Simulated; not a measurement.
Dispersion coefficients C6 (hartree bohr^6) between ground-configuration atoms and ions, from the Casimir-Polder integral (3/pi) of alpha_A(iw) alpha_B(iw). All-electron calculation, scalar-relativistic Kohn-Sham, exchange-only LDA, spin-polarised, spherical densities, finite nucleus; open shells are filled with parallel spins first (spin-orbit coupling, left out, can overturn this in heavy ions); Fermi nuclear charge, rms radius of each element as measured or else 0.836 A^(1/3) + 0.57 fm. Program: a radial shooting solver on a logarithmic mesh with Libxc functionals. Response by self-consistent Sternheimer equations with the Hartree and adiabatic exchange-only LDA kernel, the relativistic mass of each level held fixed and spin-orbit coupling left out. For heavy and open-shell atoms this level of theory can miss by tens of per cent.

C6     Ru3+   Nd3+   Pb2+    Be+    Hs+   Tb2+
Ru3+  24.88
Nd3+  32.49  42.45
Pb2+  47.20  61.77  92.46
Be+   25.71  33.90  57.29  56.96
Hs+   83.88  110.0  169.2  116.7  317.5
Tb2+  35.29  46.12  67.95  40.54  122.6  50.67

Static polarisabilities (bohr^3): Ru3+ ([Kr] 4d5) 5.369, Nd3+ ([Xe] 4f3) 7.140, Pb2+ ([Hg]) 13.24, Be+ ([He] 2s1) 21.36, Hs+ ([Rn] 5f14 6d5 7s2) 29.35, Tb2+ ([Xe] 4f9) 11.25. The combination rule 2 Ca Cb / ((alpha_b/alpha_a) Ca + (alpha_a/alpha_b) Cb) gives 33.11 for Nd3+-Be+, against 33.90 from the integral.

Time and hardware: 6 timed runs behind this took 0.12 to 3.7 s of wall time each (median 1.5 s), on one thread (processor not recorded).
